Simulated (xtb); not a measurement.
Relaxation of [SnH4]+ (intended: bonds Sn1–H2, Sn1–H3, Sn1–H4, Sn1–H5; every atom displaced at random, sigma 0.30 A). Method: GFN2-xTB (xtb).

```bash
xtb start.xyz --gfn 2 --chrg 1 --uhf 1 --ohess vtight --cycles 600 --iterations 500
```

```xyz
5

Sn     0.079169     0.005152     0.277535
H     -1.435215    -0.813996     0.254573
H      0.329568    -0.703694    -1.398969
H      1.343902     0.116460     1.494730
H     -0.317424     1.396079    -0.627870
```

Output:

```
   -------------------------------------------------
          |                Calculation Setup                |
           -------------------------------------------------

          program call               : xtb start.xyz --gfn 2 --chrg 1 --uhf 1 --ohess vtight --cycles 600 --iterations 500
          coordinate file            : start.xyz


           -------------------------------------------------
          |                 G F N 2 - x T B                 |
           -------------------------------------------------

        Reference                      10.1021/acs.jctc.8b01176
      * Hamiltonian:
        H0-scaling (s, p, d)           1.850000    2.230000    2.230000
        zeta-weighting                 0.500000
      * Dispersion:
        s8                             2.700000
        a1                             0.520000
        a2                             5.000000
        s9                             5.000000
      * Repulsion:
        kExp                           1.500000    1.000000
        rExp                           1.000000
      * Coulomb:
        alpha                          2.000000
        third order                    shell-resolved
        anisotropic                    true
        a3                             3.000000
        a5                             4.000000
        cn-shift                       1.200000
        cn-exp                         4.000000
        max-rad                        5.000000


          ...................................................
          :                      SETUP                      :
          :.................................................:
          :  # basis functions                  14          :
          :  # atomic orbitals                  13          :
          :  # shells                            7          :
          :  # electrons                         7          :
          :  max. iterations                   500          :
          :  Hamiltonian                  GFN2-xTB          :
          :  restarted?                      false          :
          :  GBSA solvation                  false          :
          :  PC potential                    false          :
          :  electronic temp.          300.0000000     K    :
          :  accuracy                    1.0000000          :
          :  -> integral cutoff          0.2500000E+02      :
          :  -> integral neglect         0.1000000E-07      :
          :  -> SCF convergence          0.1000000E-05 Eh   :
          :  -> wf. convergence          0.1000000E-03 e    :
          :  Broyden damping             0.4000000          :
          :  net charge                          1          :
          :  unpaired electrons                  1          :
          ...................................................

 iter      E             dE          RMSdq      gap      omega  full diag
   1     -3.4044155 -0.340442E+01  0.144E+01    3.22       0.0  T
   2     -3.5395073 -0.135092E+00  0.653E+00    4.46       1.0  T
   3     -3.5415042 -0.199695E-02  0.435E+00    4.01       1.0  T
   4     -3.5463709 -0.486672E-02  0.252E+00    4.05       1.0  T
   5     -3.5473482 -0.977293E-03  0.488E-01    4.10       1.0  T
   6     -3.5474288 -0.806025E-04  0.207E-01    4.08       1.0  T
   7     -3.5474379 -0.907316E-05  0.782E-02    4.07       1.0  T
   8     -3.5474397 -0.184417E-05  0.542E-02    4.07       1.0  T
   9     -3.5474403 -0.522297E-06  0.273E-02    4.06       1.6  T
  10     -3.5474405 -0.223899E-06  0.106E-03    4.06      42.3  T
  11     -3.5474405  0.965028E-10  0.132E-03    4.06      33.8  T
  12     -3.5474405 -0.350036E-09  0.457E-05    4.06     978.7  T
  13     -3.5474405 -0.825118E-12  0.304E-05    4.06    1471.5  T

   *** convergence criteria satisfied after 13 iterations ***

         #    Occupation            Energy/Eh            Energy/eV
      -------------------------------------------------------------
         1        2.0000           -1.0510475             -28.6005
         2        2.0000           -0.6968112             -18.9612
         3        1.9923           -0.6703787             -18.2419
         4        1.0077           -0.6611483             -17.9908 (HOMO)
         5                         -0.5117676             -13.9259 (LUMO)
         6                         -0.4521078             -12.3025
         7                         -0.4295043             -11.6874
         8                         -0.3694934             -10.0544
         9                         -0.3665855              -9.9753
       ...                                ...                  ...
        13                          0.3310403               9.0081
      -------------------------------------------------------------
                  HL-Gap            0.1493807 Eh            4.0649 eV
             Fermi-level           -0.6261107 Eh          -17.0373 eV


[...]
        12                          0.2427427               6.6054
        13                          0.2430604               6.6140
      -------------------------------------------------------------
                  HL-Gap            0.1673741 Eh            4.5545 eV
             Fermi-level           -0.6168404 Eh          -16.7851 eV

     #   Z          covCN         q      C6AA      α(0)
     1  50 Sn       3.668     0.161   326.871    32.987
     2   1 H        0.917     0.210     1.051     1.603
     3   1 H        0.917     0.210     1.051     1.603
     4   1 H        0.917     0.210     1.051     1.603
     5   1 H        0.917     0.210     1.051     1.603

 Mol. C6AA /au·bohr⁶  :        490.563450
 Mol. C8AA /au·bohr⁸  :      46950.371770
 Mol. α(0) /au        :         39.399586


Wiberg/Mayer (AO) data.
largest (>0.10) Wiberg bond orders for each atom

 ---------------------------------------------------------------------------
     #   Z sym  total        # sym  WBO       # sym  WBO       # sym  WBO
 ---------------------------------------------------------------------------
     1  50 Sn   2.516 --     4 H    0.629     5 H    0.629     2 H    0.629
                             3 H    0.629
     2   1 H    0.930 --     1 Sn   0.629     5 H    0.207
     3   1 H    0.929 --     1 Sn   0.629     4 H    0.207
Refinement of some symmetry elements was terminated before convergence was reached.
Some symmetry elements may remain unidentified.
Molecule has the following symmetry elements: 3*(C2) (S4) 2*(sigma)
It seems to be the D2d point group
     4   1 H    0.930 --     1 Sn   0.629     3 H    0.207
     5   1 H    0.930 --     1 Sn   0.629     2 H    0.207
 ---------------------------------------------------------------------------

Topologies differ in total number of bonds
Writing topology from bond orders to xtbtopo.mol

molecular dipole:
                 x           y           z       tot (Debye)
 q only:        0.000      -0.000      -0.000
   full:        0.000       0.000       0.000       0.001
molecular quadrupole (traceless):
                xx          xy          yy          xz          yz          zz
 q only:       -2.114       1.752       0.638       0.222      -0.106       1.476
  q+dip:       -2.593       2.149       0.783       0.272      -0.129       1.810
   full:        0.029      -0.025      -0.008      -0.003       0.003      -0.021

           -------------------------------------------------
          |                Geometry Summary                 |
           -------------------------------------------------

      molecular mass/u    :      122.7418756
   center of mass at/Å    :        0.0002094       0.0000929       0.0002304
  moments of inertia/u·Å² :        0.6752853E+01   0.6755631E+01   0.1076129E+02
rotational constants/cm⁻¹ :        0.2496372E+01   0.2495345E+01   0.1566507E+01

 * 4 selected distances

     #   Z          #   Z                                           value/Å
     1  50 Sn       2   1 H                                       1.7348191
     1  50 Sn       3   1 H                                       1.7350257 (max)
     1  50 Sn       4   1 H                                       1.7347543 (min)
     1  50 Sn       5   1 H                                       1.7349357

 * 1 distinct bonds (by element types)

   Z      Z             #   av. dist./Å        max./Å        min./Å
   1 H   50 Sn          4     1.7348837     1.7350257     1.7347543

           -------------------------------------------------
          |               Frequency Printout                |
           -------------------------------------------------
 projected vibrational frequencies (cm⁻¹)
eigval :       -0.00    -0.00     0.00     0.00     0.00     0.00
eigval :      264.86   265.13   341.91   497.69   802.82  1220.27
eigval :     1292.68  1414.97  1415.12
 reduced masses (amu)
   1:  5.53   2:112.82   3:110.26   4:101.32   5: 15.16   6:  2.46   7:  3.77   8:  3.77
   9:  1.01  10:  4.51  11:  1.01  12:  1.01  13:  1.37  14:  2.11  15:  2.11
 IR intensities (km·mol⁻¹)
   1:  0.30   2:  7.82   3:  7.57   4:  7.09   5:  0.93   6:  0.08   7:  6.84   8:  6.83
   9:  0.00  10: 10.38  11:  0.00  12:  0.00  13: 56.82  14:  4.06  15:  4.06
 Raman intensities (Ä⁴*amu⁻¹)
   1:  0.00   2:  0.00   3:  0.00   4:  0.00   5:  0.00   6:  0.00   7:  0.00   8:  0.00
   9:  0.00  10:  0.00  11:  0.00  12:  0.00  13:  0.00  14:  0.00  15:  0.00
 output can be read by thermo (or use thermo option).
 writing <g98.out> molden fake output.
 recommended (thermochemical) frequency scaling factor: 1.0
           -------------------------------------------------
          |             Thermodynamic Functions             |
           -------------------------------------------------

d2d symmetry found (for desy threshold:  0.10E+00) used in thermo

          ...................................................
          :                      SETUP                      :
          :.................................................:
          :  # frequencies                           9      :
          :  # imaginary freq.                       0      :
          :  linear?                             false      :
          :  only rotor calc.                    false      :
          :  symmetry                              d2d      :
          :  rotational number                       4      :
          :  scaling factor                  1.0000000      :
          :  rotor cutoff                   50.0000000 cm⁻¹ :
          :  imag. cutoff                  -20.0000000 cm⁻¹ :
          :.................................................:

    mode    ω/cm⁻¹     T·S(HO)/kcal·mol⁻¹    T·S(FR)/kcal·mol⁻¹   T·S(vib)
   ------------------------------------------------------------------------
       1    264.86    -0.48583 ( 99.87%)    -0.56034 (  0.13%)    -0.48592
       2    265.13    -0.48531 ( 99.87%)    -0.56004 (  0.13%)    -0.48540
   ------------------------------------------------------------------------

   temp. (K)  partition function   enthalpy   heat capacity  entropy
                                   cal/mol     cal/K/mol   cal/K/mol   J/K/mol
 298.15  VIB   2.69                 1033.053      7.510      5.430
         ROT   423.                  888.752      2.981     14.999
         INT  0.114E+04             1921.806     10.491     20.430
         TR   0.132E+28             1481.254      4.968     40.311
         TOT                        3403.0594    15.4591    60.7401   254.1367

       T/K    H(0)-H(T)+PV         H(T)/Eh          T*S/Eh         G(T)/Eh
   ------------------------------------------------------------------------
    298.15    0.542312E-02    0.225446E-01    0.288596E-01   -0.631501E-02
   ------------------------------------------------------------------------

         :::::::::::::::::::::::::::::::::::::::::::::::::::::
         ::                  THERMODYNAMIC                  ::
         :::::::::::::::::::::::::::::::::::::::::::::::::::::
         :: total free energy          -3.558127165944 Eh   ::
         ::.................................................::
         :: total energy               -3.551812151690 Eh   ::
         :: zero point energy           0.017121457543 Eh   ::
         :: G(RRHO) w/o ZPVE           -0.023436471797 Eh   ::
         :: G(RRHO) contrib.           -0.006315014254 Eh   ::
         :::::::::::::::::::::::::::::::::::::::::::::::::::::

optimized geometry written to: xtbopt.xyz


           -------------------------------------------------
          | TOTAL ENERGY               -3.551812151690 Eh   |
          | TOTAL ENTHALPY             -3.529267573746 Eh   |
          | TOTAL FREE ENERGY          -3.558127165944 Eh   |
          | GRADIENT NORM               0.000039993892 Eh/α |
          | HOMO-LUMO GAP               4.554480993374 eV   |
           -------------------------------------------------
```

Outcome: the intended bonds are there; minimum. Spin–orbit coupling is left out, which matters for heavy atoms. This xTB method has no spin polarisation; the multiplicity only sets the occupations. Another start of this set ends 56.1 kcal/mol lower at this level (H2Sn + H2, closest contact H···H 1.55 Å; Cs). Bonds are judged by distance (1.2 times the sum of covalent radii, 1.32 for bridging hydrogen, 1.5 where pieces are held stiffly; atoms across a flat four-ring of two O, N, S or halogen bridges, and doubly bridged s-block atoms, are not joined).
